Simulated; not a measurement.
Calculated with an electronic-structure code (gas phase, PBE0-D4/def2-TZVP geometries, no zero-point term in ΔE). CCSD(T)/CBS adds triple-zeta CCSD(T) − MP2 to the extrapolated MP2 energy (def2 sets, frozen cores). Functionals use def2-TZVPP. B3LYP here is the variant with VWN-RPA as its local correlation; programs differ in this. Each species was taken in one conformer, which may not be the lowest.

`O=C(S)N[SiH3]` + `C=NCO` → `C=NCO[SiH3]` + `NC(=O)S`  (ligand exchange at the Si–N bond)

`O=C(S)N[SiH3]`:

```xyz
10

O     1.734    0.681    0.341
C     0.774    0.823   -0.378
S     0.821    2.084   -1.641
N    -0.337    0.053   -0.256
Si   -0.337   -1.178    1.004
H    -0.398    1.882   -2.167
H    -1.114    0.206   -0.875
H     0.734   -2.171    0.770
H    -1.670   -1.817    0.860
H    -0.207   -0.563    2.343
```

`C=NCO`:

Z-matrix (Å, degrees):
```
C
N 1 1.442
O 1 1.397 2 110.5
H 1 1.098 2 112.9 3 -119.2
H 1 1.100 2 106.8 3 121.4
C 2 1.257 1 118.2 3 131.3
H 3 0.963 1 107.1 2 46.7
H 6 1.090 2 119.4 1 179.1
H 6 1.098 2 123.3 1 -0.9
```

`C=NCO[SiH3]`:

```xyz
12

C     0.062    2.331   -0.102
N    -0.157    1.670    0.946
C    -0.162    0.247    0.897
O     0.090   -0.294   -0.379
Si    0.098   -1.906   -0.702
H     0.253    1.872   -1.075
H     0.060    3.419   -0.038
H    -1.143   -0.085    1.263
H     0.595   -0.103    1.612
H    -1.220   -2.515   -0.369
H     1.146   -2.600    0.096
H     0.378   -2.038   -2.150
```

`NC(=O)S`:

```xyz
7

N     0.774   -0.472    0.068
C    -0.073    0.369   -0.577
O     0.122    0.817   -1.675
S    -1.557    0.850    0.308
H     0.481   -1.002    0.867
H     1.542   -0.826   -0.477
H    -1.288    0.263    1.486
```

| level | ΔE (kcal/mol) | difference from CCSD(T)/CBS |
| --- | --- | --- |
| PBE-D4 | -8.5 | -0.2 |
| PBE0-D4 | -8.7 | -0.4 |
| ωB97X-V | -9.2 | -0.9 |
| ωB97M-V | -9.0 | -0.7 |
| PBE | -8.7 | -0.4 |
| PBE0 | -8.9 | -0.6 |
| B3LYP | -10.1 | -1.8 |
| SCS-MP2/def2-TZVPP | -8.5 | -0.2 |
| CCSD/def2-TZVPP | -8.5 | -0.2 |
| CCSD(T)/def2-TZVPP | -8.1 | 0.2 |
| CCSD(T)/CBS | -8.3 | 0 |

Largest T1 diagnostic among the species: 0.015.

In def2-TZVPP, CCSD(T) changes the Hartree–Fock value by +2.6 kcal/mol (the triples alone add +0.4 kcal/mol) and MP2 changes it by +2.4 kcal/mol.

CCSD(T)/CBS has its own doubt, a few kJ/mol and more with outer-core shells, so smaller differences from it don't rank the levels.

Wall times of runs on species here (7 to 12 atoms): PBE-D4/def2-TZVPP single point (4 runs), 1.8 to 2.5 s each on 2 to 4 threads; PBE0-D4/def2-TZVPP single point (4 runs), 2.1 to 3.1 s each on 2 to 4 threads; B97M-V/def2-TZVPP single point (2 runs), 6.5 to 9 s each on 2 threads; wB97M-V/def2-TZVPP single point (4 runs), 7 to 11 s each on 2 to 4 threads; PBE0-D4/def2-TZVP vibrational analysis (2 runs), 62 to 96 s each on 2 threads; CCSD(T)/def2-TZVPP single point (4 runs), 36 s to 2.4 min each on 2 to 4 threads. They ran on Arm Neoverse V1 or Arm Neoverse V2. The hosts were shared, and the program was a development build.
